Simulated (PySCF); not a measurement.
C₂H₁₀AlAs.
Bonds: C1–Al2, Al2–C3, Al2–As4. Hydrogens: H5, H6, H7 on C1; H8 on Al2; H9, H10, H11 on C3; H12, H13, H14 on As4.

Computed by this run: PBE0-D3(BJ)/def2-SVP geometry optimisation, gas phase in PySCF; density fitting, grid level 1; the optimiser is geomeTRIC in internal coordinates, started from a GFN2-xTB structure with every atom displaced at random (about 0.01 Å).

Step 15: E = -69651.0738 eV
```
atom  x, y, z in Å  |  force x, y, z in eV/Å
C1     -1.5202   -1.3384   -0.1110    0.027  -0.005   0.012
Al2    -0.5205    0.2634   -0.7138    0.019  -0.034  -0.019
C3     -0.5775    1.8953    0.3977   -0.002   0.057   0.031
As4     1.9176   -0.5573    0.0080    0.052  -0.009   0.060
H5     -1.6910   -2.0735   -0.9141    0.020   0.002  -0.004
H6     -2.5080   -1.0591    0.2937   -0.018   0.024  -0.021
H7     -0.9976   -1.8643    0.7073   -0.030  -0.021   0.012
H8     -0.1144    0.3997   -2.2635   -0.043   0.020  -0.009
H9     -1.5142    2.4533    0.2178    0.001  -0.025  -0.018
H10     0.2455    2.5987    0.1849   -0.004  -0.016  -0.001
H11    -0.5564    1.6686    1.4776    0.007   0.003  -0.004
H12     2.5050   -1.8291   -0.5640   -0.001   0.022  -0.015
H13     2.1864   -0.8880    1.4606   -0.011  -0.005   0.008
H14     3.1381    0.3156   -0.1887   -0.017  -0.012  -0.032
```

Step 16: E = -69651.0775 eV
```
atom  x, y, z in Å  |  force x, y, z in eV/Å
C1     -1.4974   -1.3334   -0.0977    0.065   0.002   0.088
Al2    -0.5347    0.2825   -0.7192    0.000  -0.065  -0.072
C3     -0.5858    1.8979    0.4140    0.029   0.084   0.053
As4     1.8969   -0.5597   -0.0309    0.119  -0.016   0.065
H5     -1.4603   -2.1840   -0.7970    0.007   0.017  -0.020
H6     -2.5601   -1.1202    0.1064   -0.039   0.029  -0.055
H7     -1.0757   -1.6775    0.8640   -0.040  -0.040   0.002
H8     -0.1353    0.4228   -2.2706   -0.059   0.030  -0.008
H9     -1.4700    2.5238    0.1979   -0.010  -0.053  -0.030
H10     0.2918    2.5533    0.2747   -0.018  -0.023   0.001
H11    -0.6426    1.6367    1.4849    0.009   0.022  -0.001
H12     2.4671   -1.8253   -0.6345   -0.017   0.030  -0.015
H13     2.1675   -0.9305    1.4108   -0.010  -0.006   0.025
H14     3.1315    0.2986   -0.2103   -0.036  -0.012  -0.034
```

Step 17: E = -69651.0829 eV
```
atom  x, y, z in Å  |  force x, y, z in eV/Å
C1     -1.5022   -1.3295   -0.0913    0.067  -0.013   0.094
Al2    -0.5283    0.2808   -0.7050   -0.020  -0.049  -0.068
C3     -0.5941    1.9002    0.4219    0.054   0.067   0.045
As4     1.9051   -0.5659   -0.0287    0.103  -0.006   0.040
H5     -1.4014   -2.2033   -0.7553   -0.003   0.017  -0.021
H6     -2.5805   -1.1307    0.0298   -0.031   0.025  -0.058
H7     -1.1423   -1.6311    0.9091   -0.036  -0.033  -0.002
H8     -0.1219    0.4192   -2.2555   -0.048   0.026  -0.003
H9     -1.4669    2.5335    0.1840   -0.016  -0.051  -0.029
H10     0.2932    2.5459    0.2997   -0.021  -0.014   0.004
H11    -0.6751    1.6411    1.4916    0.005   0.026   0.002
H12     2.4585   -1.8208   -0.6685   -0.014   0.025  -0.005
H13     2.2189   -0.9531    1.3999   -0.006  -0.007   0.024
H14     3.1301    0.2987   -0.2390   -0.034  -0.013  -0.022
```

Step 18: E = -69651.0944 eV
```
atom  x, y, z in Å  |  force x, y, z in eV/Å
C1     -1.5253   -1.3284   -0.0754    0.061  -0.056   0.038
Al2    -0.5053    0.2639   -0.6510   -0.100   0.040  -0.015
C3     -0.6020    1.9085    0.4419    0.106  -0.037   0.011
As4     1.9407   -0.5820   -0.0064    0.024   0.019  -0.069
H5     -1.3238   -2.2209   -0.6908   -0.017   0.004  -0.010
H6     -2.6108   -1.1349   -0.1358    0.001   0.009  -0.027
H7     -1.3186   -1.5972    0.9755   -0.024   0.009  -0.005
H8     -0.1200    0.4112   -2.2073    0.017  -0.008   0.010
H9     -1.4706    2.5229    0.1486   -0.023  -0.017  -0.009
H10     0.2872    2.5509    0.3227   -0.019   0.019   0.002
H11    -0.7125    1.6852    1.5165   -0.011   0.023   0.004
H12     2.4652   -1.8045   -0.7244   -0.022  -0.031   0.022
H13     2.3592   -0.9912    1.3880    0.012  -0.003   0.015
H14     3.1295    0.3015   -0.3093   -0.004   0.029   0.034
```

**Question.** Estimate the geometry and energy of step 19. (The exact step hangs on the optimiser's Hessian estimate; all steps are aligned on step 18, rigid shifts and turns removed.)

**Answer.** E = -69651.0969 eV, largest force 0.075 eV/Å
```
atom  x, y, z in Å  |  force x, y, z in eV/Å
C1     -1.5187   -1.3339   -0.0703    0.025  -0.022   0.036
Al2    -0.5152    0.2683   -0.6475   -0.047   0.018  -0.011
C3     -0.5936    1.9106    0.4498    0.066  -0.034   0.012
As4     1.9385   -0.5796   -0.0207    0.001   0.017  -0.054
H5     -1.2618   -2.2417   -0.6413   -0.009   0.005  -0.009
H6     -2.6027   -1.1709   -0.2039   -0.004   0.001  -0.022
H7     -1.3704   -1.5581    1.0003   -0.011   0.000  -0.007
H8     -0.1508    0.4218   -2.2076    0.015  -0.007   0.004
H9     -1.4502    2.5365    0.1450   -0.018  -0.008  -0.001
H10     0.3054    2.5410    0.3414   -0.018   0.014  -0.004
H11    -0.7212    1.6895    1.5228   -0.006   0.019   0.003
H12     2.4547   -1.8065   -0.7384   -0.005  -0.009   0.021
H13     2.3480   -0.9957    1.3747    0.012  -0.001   0.009
H14     3.1310    0.3035   -0.3118   -0.002   0.006   0.023
```

The energy changes by -0.0025 eV. The first-order estimate −F·Δx gives -0.0034 eV and the mean of the old and new forces, exact on a quadratic surface, -0.0023 eV. The step makes an angle of 84° with the force vector and moves no atom by more than 0.082 Å.

The cost below is that of the whole optimisation. Hardware: one thread of an Arm Neoverse N1, on a shared host. Cost: 4.4 min, 0.54 GiB resident at most.
